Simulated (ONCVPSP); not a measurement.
**What the settings do to the ONCV potential of Ra**

Base potential:

radium (Ra), optimised norm-conserving Vanderbilt (ONCV), made with ONCVPSP 4.0.1 (LDA (Perdew-Zunger), scalar-relativistic). Core [Xe] 4f14 5d10, reference 6s2 6p6 7s1.75 7p0.25. Waves: 6s+7s: rc 3.20 bohr, ncon 3, nbas 7, qcut 4.2 1/bohr, 2 projectors; 6p+7p: rc 3.55 bohr, ncon 5, nbas 8, qcut 3.5 1/bohr, 2 projectors; d scattering state at 0.04 Ha: rc 2.90 bohr, ncon 5, nbas 9, qcut 3.6 1/bohr, 2 projectors, debl 3.6 Ha. Local part: polynomial inside 2.75 bohr (lpopt 5, dvloc0 0 Ha). Core correction: Teter function, fcfact 5.25, rcfact 1.3.

In the d channel the program set the typed energies aside and used 0.050, 3.650 Ha.

Cutoffs, loose and tight: the cutoffs (Ha) at which the residual kinetic energy of the hardest occupied pseudo-wave falls to 1 and 0.1 mHa per electron. They do not see the model core or the augmentation charge, which bear on the density cutoff. Test errors are all-electron minus pseudo excitation energies from the reference, over the configurations 6s2 6p6 7s2 7p0; 6s2 6p6 7s1 7p0; 6s2 6p6 7s0 7p0; 6s2 6p6 7s0 7p1. A dash means not determined; rows that change the core or the reference have their own tests.

For the base: The cutoffs count occupied waves only; projector 2 of the d channel, the hardest unoccupied one, needs 20 Ha at the loose tolerance.

| change | outcome | cutoff, loose | cutoff, tight | bound ghosts | GHOST(+) flags above zero | largest test error (meV) |
| --- | --- | --- | --- | --- | --- | --- |
| base | generated, projector energies reset by the program | 4.2 Ha | 6.1 Ha | none | s | -6.4 |
| p: qcut 2 | generated, projector energies reset by the program | 11 Ha | 14 Ha | none | s | -7.9 |
| p: qcut 2.5 | generated, projector energies reset by the program | 4.2 Ha | 11 Ha | none | s, p | -7.0 |
| p: qcut 2.9 | generated, projector energies reset by the program | 4.2 Ha | 6.1 Ha | none | s | -6.6 |
| p: qcut 3.2 | generated, projector energies reset by the program | 4.2 Ha | 6.1 Ha | none | s | -6.4 |
| p: qcut 3.6 | generated, projector energies reset by the program | 4.2 Ha | 6.1 Ha | none | s | -6.4 |
| p: qcut 3.8 | generated, projector energies reset by the program | 4.2 Ha | 6.1 Ha | none | s | -6.5 |
| p: qcut 4.2 | generated, projector energies reset by the program | 4.2 Ha | 6.1 Ha | none | s | -6.7 |
| p: qcut 4.6 | generated, projector energies reset by the program | 4.2 Ha | 6.8 Ha | none | s | -6.9 |
| p: qcut 4.9 | generated, projector energies reset by the program | 4.7 Ha | 7.7 Ha | none | s | -7.1 |
| p: qcut 5.3 | generated, projector energies reset by the program | 6.5 Ha | 8.8 Ha | none | s | -7.5 |

Reading the sweep of the qcut of the p channel (base included, trends over the rows without a ghost): The loose cutoff is not monotonic: lowest 4.2 Ha at 2.5 1/bohr, highest 11 Ha at 2 1/bohr. The median size of the test errors (rows with all tests solved) stays near 2.5 meV.

Run times: 9 timed runs behind this took 6.3 to 6.4 s of wall time each (median 6.3 s), on one thread (processor not recorded).
